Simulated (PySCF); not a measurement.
C8H7Si (doublet state).
Structure used (GFN2-xTB), in Å, numbered top down from 1:
```xyz
16
C8H7Si angstrom
C     -3.945    0.369   -0.238
C     -2.750    0.257   -0.165
C     -1.349    0.126   -0.082
C     -0.667    0.504    1.083
C      0.697    0.377    1.162
C      1.451   -0.134    0.086
Si     3.269   -0.304    0.195
C      0.748   -0.509   -1.077
C     -0.615   -0.384   -1.161
H     -4.988    0.463   -0.300
H     -1.230    0.896    1.918
H      1.208    0.672    2.069
H      3.975    0.088    1.398
H      4.028   -0.829   -0.921
H      1.300   -0.904   -1.919
H     -1.138   -0.678   -2.060
```

Identity: `C(#C)c1ccc(cc1)[SiH2]` [radical].

Method used: UKS B3LYP, pcH-1 on C H Si, non-relativistic, mean-field spin-orbit, GIAO in PySCF. Geometry: GFN2-xTB; no solvent, vibrations or thermal averaging. The geometry wasn't refined by DFT: couplings that depend on bond lengths, twists or pyramidal angles can differ widely from those at the functional's own minimum, by a factor of two or more for some ions and for spin on atoms past the first row. Stability of the SCF solution: not tested.

(1) What is the g tensor, term by term?

(2) How much does each term add to the isotropic shift?

(3) What effective moment and Curie constant follow for a powder?

(4) In a frozen sample, at which fields do the three g values resonate at 9.5, 34, 94 and 263 GHz (hyperfine left aside), and which band first spreads them over more than twice a line width of 1.0 mT?

## Answers

(1) 
```
                    Δg (ppm)     1     2     3
relativistic mass correction  -127  -127  -127
            gauge correction     0    29    32
   orbital Zeeman/spin–orbit    -9  1518  2641
                       total  -136  1420  2546
```

So g = 2.00218, 2.00374, 2.00487 and g_iso = 2.00360; the tensor is rhombic: the two nearest values differ by 42 % of g3 − g1. Axes: g1 is normal to the molecular plane and g3 points within 1° of the C6–Si7 bond.

(2) The orbital-Zeeman/spin–orbit term 1383, the mass correction -127 and the gauge correction 20 ppm, for a total of 1277 ppm. The orbital-Zeeman/spin–orbit term is the largest in size. The mass correction is the same along every axis, so the anisotropy comes from the other two: their spans along these axes are 32 (gauge) and 2650 ppm (orbital Zeeman/spin–orbit).

(3) With the mean of g² = 4.0144 and S(S+1) = 0.75: μ_eff = √(⟨g²⟩S(S+1)) = 1.735 μB and χT = 0.12505·⟨g²⟩·S(S+1) = 0.377 cm³ K/mol (cgs; spin-Hamiltonian part alone).

(4) 
| band | GHz | B(g3) mT | B(g2) mT | B(g1) mT | spread mT |
| --- | --- | --- | --- | --- | --- |
| X | 9.5 | 338.55 | 338.74 | 339.01 | 0.45 |
| Q | 34.0 | 1211.66 | 1212.34 | 1213.29 | 1.62 |
| W | 94.0 | 3349.89 | 3351.78 | 3354.38 | 4.49 |
| J | 263.0 | 9372.58 | 9377.84 | 9385.13 | 12.56 |

The spread grows in proportion to the frequency. W band is the first where it exceeds 2.0 mT.

The Mulliken spin populations are largest on Si7 (+0.95), C3 (+0.14), C6 (-0.12) and C8 (+0.12). The angles at Si7 add up to 360.0°, so it is planar; its axial dipolar tensor and the negative couplings of its protons fit spin in a p orbital normal to that plane.

The HOMO–LUMO gaps are 3.63 eV among the α and 4.24 eV among the β orbitals.

Run time: the PySCF run behind this (16 atoms in its input) took 1.9 min (wall time) on one thread of Arm Neoverse V1, with a peak memory of 1.1 GiB. The host was shared, so the time is rough.
